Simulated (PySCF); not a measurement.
Input for PySCF:
```python
from pyscf import gto, scf, dft, solvent

mol = gto.Mole()
mol.atom = '''
    O    -0.00000000   -0.00000000   -0.11663637
    H     0.00000000    0.00000000    0.93309097
'''
mol.basis = 'def2-svp'
mol.charge = 1
mol.spin = 2
mol.verbose = 3
mol.build()

mf = dft.UKS(mol)
mf.xc = 'pbe'
mf = mf.PCM()
mf.with_solvent.method = 'COSMO'
mf.with_solvent.eps = 46.826
mf.kernel()
mf.analyze()
```

**Question.** What does this run give for the number of basis functions, total energy, HOMO energy, nuclear repulsion energy, <S^2>?

**Answer.** 
- number of basis functions = 19
- total energy = -75.2530 Eh
- HOMO energy = -15.90 eV
- nuclear repulsion energy = 4.0329 Eh
- <S^2> = 2.004

These values belong to the state on which the SCF converged, which isn't shown to be the lowest.
